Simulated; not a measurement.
The numbers below are computed, except where a source is named.
Neutral niobium, configuration [Kr] 4d4 5s1. Level of theory: scalar-relativistic Kohn-Sham, SCAN, spin-polarised, spherical densities, finite nucleus; open shells are filled with parallel spins first (spin-orbit coupling, left out, can overturn this in heavy ions); meta-GGA in the generalised Kohn-Sham scheme; Fermi nuclear charge, rms radius 4.324 fm (a radial shooting solver on a logarithmic mesh with Libxc functionals).

Unscreened Slater integrals over Kohn-Sham orbitals (hartree). They are taken over the spin-up orbitals.

F0(4d,4d): 0.42255
F2(4d,4d): 0.20132
F4(4d,4d): 0.12810
F0(4d,5s): 0.29885
G2(4d,5s): 0.079463
F0(4d,4p): 0.51418
F2(4d,4p): 0.23139
G1(4d,4p): 0.27743
G3(4d,4p): 0.16667
F0(4d,4s): 0.53025
G2(4d,4s): 0.18935
F0(5s,5s): 0.25474
F0(5s,4p): 0.32258
G1(5s,4p): 0.020834
F0(5s,4s): 0.32588
G0(5s,4s): 0.012809
F0(4p,4p): 0.68757
F2(4p,4p): 0.36124
F0(4p,4s): 0.72553
G1(4p,4s): 0.49086
F0(4s,4s): 0.77119

Derived for the open shells (J is the average intra-shell exchange parameter used in DFT+U). 4d: Racah B = F2/49 - 5 F4/441 = 0.002656 hartree, C = 35 F4/441 = 0.01017 hartree, C/B = 3.83, F4/F2 = 0.636, J = (F2 + F4)/14 = 0.02353 hartree.

Cost: the calculation behind this took 0.23 s of wall time on one thread (processor not recorded).
